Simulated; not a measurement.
Q: These are the eigenvalues of the occupied orbitals of an atom or ion with whole-number occupations (eV). Method: Dirac Kohn-Sham, relativistic LDA (MacDonald-Vosko exchange, VWN5 correlation), spin-unpolarised, spherical densities, finite nucleus; Fermi nuclear charge, rms radius of each element as measured or else 0.836 A^(1/3) + 0.57 fm; computed with a radial shooting solver on a logarithmic mesh with Libxc functionals.

| orbital | eigenvalue |
|---|---|
| 1s1/2 | -144747.7 |
| 2s1/2 | -28227.93 |
| 2p1/2 | -27361.96 |
| 2p3/2 | -21312.11 |
| 3s1/2 | -7488.125 |
| 3p1/2 | -7082.582 |
| 3p3/2 | -5652.654 |
| 3d3/2 | -5016.472 |
| 3d5/2 | -4741.873 |
| 4s1/2 | -2153.527 |
| 4p1/2 | -1963.391 |
| 4p3/2 | -1572.333 |
| 4d3/2 | -1272.314 |
| 4d5/2 | -1202.775 |
| 4f5/2 | -805.6175 |
| 4f7/2 | -786.0538 |
| 5s1/2 | -649.0402 |
| 5p1/2 | -569.1258 |
| 5p3/2 | -464.2020 |
| 5d3/2 | -345.8460 |
| 5d5/2 | -329.6672 |
| 6s1/2 | -235.4566 |
| 6p1/2 | -206.7136 |
| 5f5/2 | -192.9285 |
| 5f7/2 | -189.8032 |
| 6p3/2 | -180.9472 |

Which element is it, and in what charge state? The configuration may be excited.

A: Z = 101, mendelevium, charge +11: Md11+ in [Hg] 5f(5/2: 5, 7/2: 1) 6p(1/2: 2, 3/2: 2). The list shows which subshells hold electrons but not how many an open one holds; the 1s level, -5319.4 hartree, gives Z - s = 103.1 by -(Z - s)^2/2, which with screening and relativity narrows Z to a few neighbours, and the depths of the outer levels then fix element, charge and occupations together.

Time and hardware: the run behind this took 0.14 s on one thread (processor not recorded).
